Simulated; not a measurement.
Tetracyanoporphyrin complexes: r2SCAN-D4/def2-SVP single points on relaxed structures, gas phase. HOMO and LUMO are taken over both spins. Binding counts from free atoms in the multiplicity of their measured ground term, without zero-point energy. Singlets are spin-restricted. The spins of the ions were chosen, not always searched. Names give formal oxidation states. A dash marks a value that wasn't run or was left out as unsound. The structures are stationary points that may keep the symmetry of their start. Remarks come from the PBE and PBE0 runs and from stability tests at other levels; not every state was tested. HOMO above LUMO (over both spins in singlets and doublets, within one spin in higher multiplets; at PBE or PBE0), or a gap under 0.15 eV within one spin, warns that the state may not be the lowest or that an electron is smeared out.

| species | atoms | state | geometry | HOMO (eV) | LUMO (eV) | gap (eV) | vertical IE (eV) | binding per atom (eV) | lowest of the spins relaxed | point group (within 0.1 Å) | remarks |
| --- | --- | --- | --- | --- | --- | --- | --- | --- | --- | --- | --- |
| MnN tetracyanoporphyrin (C24H8MnN9) | 42 | singlet | r2SCAN-D4/def2-SVP | -6.13 | -4.57 | 1.56 | 8.18 | 5.78 | – | C4v | restricted SCF unstable in HF, gap within one spin near zero at PBE or PBE0 (+1 doublet), spin-contaminated (⟨S²⟩ up to 2.64) (triplet) |
| CrCl tetracyanoporphyrin (C24H8ClCrN8) | 42 | quartet; oxidised ion quintet | PBE-D4/def2-SVP | -6.51 | -4.75 | 1.76 | 8.25 | 5.78 | – | C4v | gap within one spin near zero at PBE or PBE0 (+1 quintet), lower spin may lie lower (+1 quintet), spin-contaminated (⟨S²⟩ up to 6.15) (+1 quintet), spin-contaminated (⟨S²⟩ up to 1.76) (doublet) |
| MnCl tetracyanoporphyrin (C24H8ClMnN8) | 42 | quintet | r2SCAN-D4/def2-SVP | -5.94 | -4.95 | 0.98 | – | 5.77 | quintet, of triplet/quintet | C4v | spin-contaminated (⟨S²⟩ up to 2.34) (triplet) |

The gap (eV) runs from 0.98 (MnCl tetracyanoporphyrin) to 1.76 (CrCl tetracyanoporphyrin).

Timing: 13 of the runs behind this (inputs of 42 atoms) needed 3.9 to 81 s of wall time each (median 12 s), on one NVIDIA H100 GPU, with 2 threads of AMD EPYC 7R13. For example: r2SCAN-D4/def2-SVP single point (7 runs), 6.5 to 22 s each; PBE-D4/def2-SVP relaxation, 41 s; r2SCAN-D4/def2-SVP relaxation (2 runs), 39 to 81 s each. Launch command of the longest: `dft run in.yaml --threads 2 --pin off --events-out ev --progress --plain --max-ram 22528MiB --backend cuda --devices 0, --max-vram 18GiB`. This isn't a like-for-like benchmark. The hosts and some GPUs were shared with other jobs. The program was a development build.
